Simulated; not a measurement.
Am, configuration [Rn] 5f7 7s2.

Method: non-relativistic Kohn-Sham, PBE, spin-polarised, spherical densities, point nucleus; open shells are filled with parallel spins first (spin-orbit coupling, left out, can overturn this in heavy ions); relativity is left out, which matters for an element this heavy; computed with a radial shooting solver on a logarithmic mesh with Libxc functionals.

Energy parts (eV):
part                       energy
total                  -753764.32
kinetic                 753617.41
electron-nucleus      -1788474.59
Hartree                 293589.86
exchange-correlation    -12496.99

Orbitals (lengths in bohr, moments of r in powers of bohr):
| orbital | occ. | eigenvalue (eV) | <r^2> |
|---|---|---|---|
| 1s up | 1 | -107379.9 | 0.0003383 |
| 1s down | 1 | -107379.9 | 0.0003383 |
| 2s up | 1 | -18741.36 | 0.005182 |
| 2s down | 1 | -18741.29 | 0.005182 |
| 2p up | 3 | -18152.34 | 0.003801 |
| 2p down | 3 | -18152.30 | 0.003801 |
| 3s up | 1 | -4768.741 | 0.03107 |
| 3s down | 1 | -4767.672 | 0.03107 |
| 3p up | 3 | -4478.588 | 0.02830 |
| 3p down | 3 | -4477.608 | 0.02830 |
| 3d up | 5 | -3936.486 | 0.02134 |
| 3d down | 5 | -3935.770 | 0.02134 |
| 4s up | 1 | -1219.007 | 0.1381 |
| 4s down | 1 | -1218.618 | 0.1381 |
| 4p up | 3 | -1083.567 | 0.1382 |
| 4p down | 3 | -1083.149 | 0.1381 |
| 4d up | 5 | -830.6636 | 0.1360 |
| 4d down | 5 | -830.1519 | 0.1359 |
| 4f up | 7 | -479.1264 | 0.1256 |
| 4f down | 7 | -478.3013 | 0.1255 |
| 5s up | 1 | -264.5002 | 0.5766 |
| 5s down | 1 | -260.8150 | 0.5733 |
| 5p up | 3 | -211.1313 | 0.6264 |
| 5p down | 3 | -207.2533 | 0.6226 |
| 5d up | 5 | -117.3879 | 0.7739 |
| 5d down | 5 | -113.1426 | 0.7698 |
| 5f up | 7 | -10.8337 | 1.720 |
| 5f down | 0 | -6.7161 | 1.923 |
| 6s up | 1 | -36.9545 | 2.931 |
| 6s down | 1 | -34.0549 | 3.057 |
| 6p up | 3 | -22.3152 | 3.777 |
| 6p down | 3 | -20.0490 | 4.010 |
| 7s up | 1 | -3.3313 | 25.22 |
| 7s down | 1 | -3.1293 | 26.98 |

The highest occupied level is 7s down at -3.129 eV. The configuration is held as typed, so some empty levels lie below it. The density falls to 0.001 e/bohr^3 at r = 5.52 bohr. The electron density at the nucleus is 6.195e+05 e/bohr^3. Summed over all electrons, <r^2> = 110.9 bohr^2, which gives a Langevin (diamagnetic) susceptibility term of -87.8 x 10^-6 cm^3/mol. The spin density at the nucleus is 0.654 e/bohr^3 (1s 0.006, 2s -0.400, 3s -1.053, 4s 0.245, 5s -4.775, 6s 5.918, 7s 0.713). Spin moment in Bohr magnetons: 7.

Time and hardware: the run behind this needed 0.36 s on one thread (processor not recorded).
